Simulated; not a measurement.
All-electron atom: Ce+ in [Xe] 4f1 5d2. All-electron calculation, Dirac Kohn-Sham, LDA (Slater exchange, Perdew-Wang correlation), spin-unpolarised, spherical densities, point nucleus; open shells fill j = l - 1/2 first. Program: a radial shooting solver on a logarithmic mesh with Libxc functionals.

Unscreened Slater integrals over Kohn-Sham orbitals (hartree). Large and small components are both included. Empty in this configuration: 4f7/2.

integral            value
F0(5d3/2,5d3/2)   0.32168
F2(5d3/2,5d3/2)   0.16358
F0(5d3/2,4f5/2)   0.41231
F2(5d3/2,4f5/2)   0.11069
G1(5d3/2,4f5/2)  0.065124
G3(5d3/2,4f5/2)  0.048258
F0(5d3/2,5p3/2)   0.38197
F2(5d3/2,5p3/2)   0.17683
G1(5d3/2,5p3/2)   0.20355
G3(5d3/2,5p3/2)   0.12459
F0(5d3/2,5p1/2)   0.38670
G1(5d3/2,5p1/2)   0.19142
F0(5d3/2,4f7/2)   0.41170
F2(5d3/2,4f7/2)   0.11162
G3(5d3/2,4f7/2)  0.049207
G5(5d3/2,4f7/2)  0.036384
F0(4f5/2,4f5/2)   0.85124
F2(4f5/2,4f5/2)   0.39226
F4(4f5/2,4f5/2)   0.24375
F0(4f5/2,5p3/2)   0.58683
F2(4f5/2,5p3/2)   0.21770
G2(4f5/2,5p3/2)   0.12788
G4(4f5/2,5p3/2)  0.096002
F0(4f5/2,5p1/2)   0.60937
G2(4f5/2,5p1/2)   0.14217
F0(4f5/2,4f7/2)   0.84667
F2(4f5/2,4f7/2)   0.38989
F4(4f5/2,4f7/2)   0.24223
G2(4f5/2,4f7/2)   0.38935
G4(4f5/2,4f7/2)   0.24191
G6(4f5/2,4f7/2)   0.17337
F0(5p3/2,5p3/2)   0.50088
F2(5p3/2,5p3/2)   0.26877
F0(5p3/2,5p1/2)   0.51286
G2(5p3/2,5p1/2)   0.27337
F0(5p3/2,4f7/2)   0.58527
F2(5p3/2,4f7/2)   0.21847
G2(5p3/2,4f7/2)   0.12955
G4(5p3/2,4f7/2)  0.097044
F0(5p1/2,5p1/2)   0.52601
F0(5p1/2,4f7/2)   0.60765
G4(5p1/2,4f7/2)   0.10697
F0(4f7/2,4f7/2)   0.84215
F2(4f7/2,4f7/2)   0.38758
F4(4f7/2,4f7/2)   0.24074
F6(4f7/2,4f7/2)   0.17252

Timing: the calculation behind this took 0.22 s (wall time) on one thread (processor not recorded).
